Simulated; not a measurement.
The same redistribution along the group O, S, Se.

Gas-phase electronic energies from the program, PBE0-D4/def2-TZVP geometries. CBS: MP2 limit from def2 TZ/QZ plus the TZ coupled-cluster correction, frozen cores. For Se outer-core shells are correlated without core-valence functions, which leaves a few kJ/mol of doubt a bond. Scalar relativity is left out up to krypton. Each species was taken in one conformer, which may not be the lowest. Close contacts that the SMILES don't draw, and that count in the energies: Se···B 2.25 Å in `B[SiH](F)[SeH]`; S···B 2.08 Å in `B[SiH](F)S`.

(1) Order these by ΔE at CCSD(T)/CBS, lowest first. (An estimate is asked.)
A. `B[SiH](F)[SeH]` + `CN(C)[SiH3]` → `C[SiH](F)[SeH]` + `BN(C)[SiH3]`
B. `B[SiH](F)S` + `CN(C)[SiH3]` → `C[SiH](F)S` + `BN(C)[SiH3]`
C. `B[SiH](O)F` + `CN(C)[SiH3]` → `C[SiH](O)F` + `BN(C)[SiH3]`

Largest T1 diagnostic: 0.013, for `B[SiH](F)S`.

Results:

(1) C (-262.4 kJ/mol), B (-248.4 kJ/mol), A (-238.7 kJ/mol).

Wall-clock times of runs on species here: PBE0-D4/def2-TZVP vibrational analysis (7 runs), 81 s to 3.8 min each. They ran on 2 to 4 threads of various AMD EPYC, Arm Neoverse and Intel Xeon processors (where recorded). Some shared hosts; development build.
